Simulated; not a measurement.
Mulliken charges of CH3BF2Se (`C[Se]B(F)F`) from B3LYP/def2-TZVPP (PBE0-D4/def2-TZVP geometry).

| atom | x (Å) | y (Å) | z (Å) | charge (e) |
| --- | --- | --- | --- | --- |
| C1 | -0.946 | -0.383 | 0.809 | -0.360 |
| Se2 | -0.631 | 1.022 | -0.510 | -0.001 |
| B3 | 1.156 | 0.510 | -1.037 | 0.403 |
| F4 | 1.773 | -0.533 | -0.512 | -0.236 |
| F5 | 1.797 | 1.213 | -1.950 | -0.221 |
| H6 | -1.955 | -0.229 | 1.185 | 0.137 |
| H7 | -0.230 | -0.297 | 1.622 | 0.139 |
| H8 | -0.873 | -1.359 | 0.336 | 0.139 |

**Question.** By hand: the dipole of these point charges (1 e Å = 4.8032 D).

**Answer.** Σ q r = (-0.430, -0.061, 0.278) e Å, of length 0.516 e Å = 2.48 D.

**Question.** How does the dipole of the full density compare? (Best estimate.)

**Answer.** The calculation gave: (-0.263, -0.174, 0.282) e Å, 2.03 D; the point charges give 1.22 times that, at 22° from its direction.

Point charges leave out the atoms' own dipoles, such as those of lone pairs, and Mulliken's split depends on the basis, so the two needn't agree.

B3LYP here is the variant with VWN-RPA as its local correlation; programs differ in this.

Wall times of runs on this molecule (8 atoms): PBE0-D4/def2-TZVPP single point, 2.3 s; PBE0-D4/def2-TZVP relaxation, 24 s; PBE0-D4/def2-TZVP vibrational analysis, 1.8 min. They ran on 4 threads of Arm Neoverse V1. The hosts were shared, and the program was a development build.
